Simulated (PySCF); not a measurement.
Cartesian coordinates in Å; atom numbers follow the order of the lines, from 1:
```xyz
17

Ru   -0.527    0.003   -0.531
Si   -0.399   -0.013    1.969
H     0.160   -1.301    2.490
H    -1.745    0.164    2.602
H     0.477    1.083    2.493
C    -0.347    0.014   -2.465
O    -0.220    0.022   -3.596
Si    1.971    0.006   -0.360
H     2.486    1.256    0.281
H     2.626   -0.097   -1.704
H     2.476   -1.142    0.459
C    -2.463    0.001   -0.380
O    -3.596   -0.001   -0.266
C    -0.314    1.905   -0.301
O    -0.162    3.021   -0.133
C    -0.307   -1.902   -0.325
O    -0.144   -3.019   -0.174
```

Geometry: PBE0-D3(BJ)/def2-SVP; GIAO shifts from PySCF 2.14, gas phase, scalar relativity only through the core potential, averaged over equivalent atoms.

At wB97X-D/pcSseg-1 (def2-TZVP on Ru) (254 basis functions, 97 s wall time on 1 thread of an Arm Neoverse V2, shared host):
| atoms | δ (ppm) |
| --- | --- |
| Si2/Si8 | -73.0 |
| H3/H4/H5/H9/H10/H11 | 3.58 |
| C14/C16 | 219.0 |
| C6/C12 | 215.9 |
| O7/O13 | 423.3 |
| O15/O17 | 420.9 |

Chemical shifts δ = σref − σ; 29Si (σ = 352.93 ppm) and 1H (σ = 31.38 ppm) and 13C (σ = 184.54 ppm) against TMS; 17O (σ = 333.19 ppm) vs H2O, all at this level.

Question: Estimate the result of repeating the calculation with PBE0/pcSseg-1 (def2-TZVP on Ru).

Answer: 
| atoms | δ at PBE0/pcSseg-1 (def2-TZVP on Ru) | change |
| --- | --- | --- |
| Si2/Si8 | -73.9 | -0.9 |
| H3/H4/H5/H9/H10/H11 | 3.63 | +0.05 |
| C14/C16 | 217.4 | -1.6 |
| C6/C12 | 214.0 | -1.9 |
| O7/O13 | 422.5 | -0.8 |
| O15/O17 | 420.7 | -0.2 |

Scale: 29Si (σ = 351.99 ppm), 1H (σ = 31.27 ppm), 13C (σ = 184.41 ppm) against TMS; 17O (σ = 334.56 ppm) vs H2O (reference shieldings calculated alike).

The largest change is at C6/C12 (carbon bonded to O, Ru). Cost: 254 basis functions, 110 s wall time on 1 thread of an Arm Neoverse V2, shared host.

Ru is described by an effective core potential, so it has no shielding of its own here; spin–orbit effects on the atoms bonded to it, which can be large, are absent, and the values of these neighbours are rough. Unscaled 17O shifts of doubly bonded oxygen tend to come out too high, by tens of ppm or more. Experimental scales use liquid or dissolved standards, which lie at an offset from isolated H2O (liquid H2O: subtract about 36 ppm).
